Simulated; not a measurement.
Mulliken charges of CH3FSeSi (`FC1[SiH2][Se]1`) from PBE/def2-TZVPP (PBE0-D4/def2-TZVP geometry).

```csv
atom,x (Å),y (Å),z (Å),charge (e)
F1,-1.621,-0.733,0.834,-0.157
C2,-0.555,-0.729,-0.012,0.039
Si3,0.698,0.638,0.089,0.195
Se4,-0.745,0.482,-1.604,-0.121
H5,-0.313,-1.742,-0.321,0.118
H6,0.469,1.671,1.120,-0.031
H7,2.129,0.345,-0.152,-0.042
```

Task: By hand: the dipole of these point charges (1 e Å = 4.8032 D).

Result: Σ q r = (0.318, -0.119, 0.014) e Å, of length 0.340 e Å = 1.63 D.

Task: How does the dipole of the full density compare? (Best estimate.)

Result: The calculation gave: (0.354, -0.040, 0.065) e Å, 1.74 D; the point charges give 0.94 times that, at 16° from its direction.

Point charges leave out the atoms' own dipoles, such as those of lone pairs, and Mulliken's split depends on the basis, so the close match here is no proof of good charges.

Wall-clock times of runs on this molecule (7 atoms): PBE0-D4/def2-TZVPP single point, 3.2 s; PBE0-D4/def2-TZVP relaxation, 25 s; PBE0-D4/def2-TZVP vibrational analysis, 1.7 min. They ran on 2 threads of AMD EPYC 7B13. The hosts were shared with other jobs. The program was a development build.
